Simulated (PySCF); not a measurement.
Gas-phase reaction: Si(CH₃)₄ + 2 C₂F₅ + 2 CH₃ + 4 SiH₃ → 5 (CH₃)₂SiF₂

Computed with PySCF and rigid-rotor harmonic-oscillator thermochemistry at 1 bar. † marks an energy on the PBE0/def2-TZVP geometry and frequencies; other levels use their own. MP2 freezes the core. Open shells (unrestricted): C₂F₅ (multiplicity 2), CH₃ (multiplicity 2), SiH₃ (multiplicity 2); the rest are closed-shell singlets. C₂F₅: computed as isolated molecules; such fragments, hydroxides, amides, oligomers or adducts are transient or little studied in the gas. MP2 isn't extrapolated to the basis-set limit; its ΔH°(298 K) is -3379.3 kJ in def2-SVP and -3741.1 kJ in def2-TZVPP. The harmonic model lacks anharmonicity and excited electronic states, which grow with temperature; levels with a mode under 35 cm⁻¹ are left out. Internal rotation in Si(CH₃)₄, C₂F₅, (CH₃)₂SiF₂ is treated as a harmonic vibration of one conformer, which makes the entropy rough.

```tsv
level	ΔE electronic, kJ	ΔH°(298 K), kJ	ΔS°(298 K), J/K	ΔG°(800 K), kJ
BLYP/def2-TZVP†	-3534	-3402	-604	-2918
MP2/def2-SVP†	-3512	-3379	-604	-2896
MP2/def2-TZVPP†	-3874	-3741	-604	-3257
PBE0/def2-SVP†	-3335	-3202	-604	-2719
PBE0/def2-TZVP	-3597	-3465	-604	-2981
r2SCAN/def2-TZVP†	-3607	-3474	-604	-2991
LDA/def2-TZVP†	-3746	-3613	-604	-3130
ωB97X-V/def2-TZVP†	-3704	-3571	-604	-3088
```
ΔH° is lowest at MP2/def2-TZVPP† and highest at PBE0/def2-SVP†. No reference value is set beside these.
